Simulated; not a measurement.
Reactions of `[CH3][In]([F])[Cl]`.

Gas-phase electronic energies from the program, PBE0-D4/def2-TZVP geometries. CBS: MP2 limit from def2 TZ/QZ plus the TZ coupled-cluster correction, frozen cores. This one scheme is used for every species. DFT in def2-TZVPP. def2 core potentials past Kr. For Br, In, Mg, Nb outer-core shells are correlated without core-valence functions, which leaves a few kJ/mol of doubt a bond. Scalar relativity is left out up to krypton. One conformer a species, not always the lowest.

```
                                                                                                 reaction  ωB97M-V (kJ/mol)  B2PLYP (kJ/mol)  r2SCAN-D4 (kJ/mol)  PBE0-D4 (kJ/mol)  CCSD(T)/CBS(def2) (kJ/mol)
                                                         `[CH3][In]([F])[Cl]` + H₂ → `[F][InH][Cl]` + CH₄               -36              -35                 -34               -36                         -29
                                `[CH3][In]([F])[Cl]` + `B[SiH2]CBr` → `[CH3][In]([Cl])[Br]` + `B[SiH2]CF`               -26              -23                 -25               -30                         -19
                                                   `[CH3][In]([F])[Cl]` + `OCS` → `COCS` + `[F][InH][Cl]`                60               63                  58                59                          68
                                                `[CH3][In]([F])[Cl]` + `CC` → `C[CH2][In]([F])[Cl]` + CH₄                 5                5                   3                 4                           2
  `[CH3][In]([F])[Cl]` + `[NH2][Nb](=[O])([OH])[OH]` → `[CH3][In]([NH2])[Cl]` + `[O]=[Nb]([OH])([OH])[F]`               -58              -56                 -58               -57                         -54
`[CH3][In]([F])[Cl]` + `[NH2][Mg][N]([SiH3])[SiH3]` → `[F][In]([Cl])[N]([SiH3])[SiH3]` + `[CH3][Mg][NH2]`                87               91                  95                92                          84
                `[CH3][In]([F])[Cl]` + `C#[C][In]([F])[Cl]` → `[CH3][In]([F])[F]` + `C#[C][In]([Cl])[Cl]`                -1               -1                   0                -1                          -1
                                                   `[CH3][In]([F])[Cl]` + H–F → `[CH3][In]([F])[F]` + HCl                55               53                  53                61                          59
                                                 `[CH3][In]([F])[Cl]` + H₂O → `[CH3][In]([OH])[Cl]` + H–F                41               39                  42                39                          34
                                                `[CH3][In]([F])[Cl]` + CH₃OH → `C[O][In]([CH3])[F]` + HCl                94               90                  91                97                          87
```

Largest T1 diagnostic: 0.022, for `[O]=[Nb]([OH])([OH])[F]`.

Wall times of runs on species here (2 to 13 atoms): PBE0-D4/def2-TZVPP single point (26 runs), 0.05 to 23 s each on 2 to 4 threads, plus one NVIDIA H100 GPU for one of the runs; B97M-V/def2-TZVPP single point (24 runs), 0.15 to 31 s each on 2 to 4 threads, plus one NVIDIA H100 GPU for one of the runs; CCSD(T)/def2-TZVPP single point (26 runs), 0.1 s to 5.6 min each on 2 to 4 threads, plus one NVIDIA H100 GPU for 4 of the runs; PBE0-D4/def2-TZVP vibrational analysis (23 runs), 0.15 s to 4.4 min each on 2 to 4 threads, plus one NVIDIA H100 GPU for 2 of the runs. They ran on various AMD EPYC, Arm Neoverse and Intel Xeon processors (where recorded). Some hosts and some GPUs were shared, and the program was a development build.
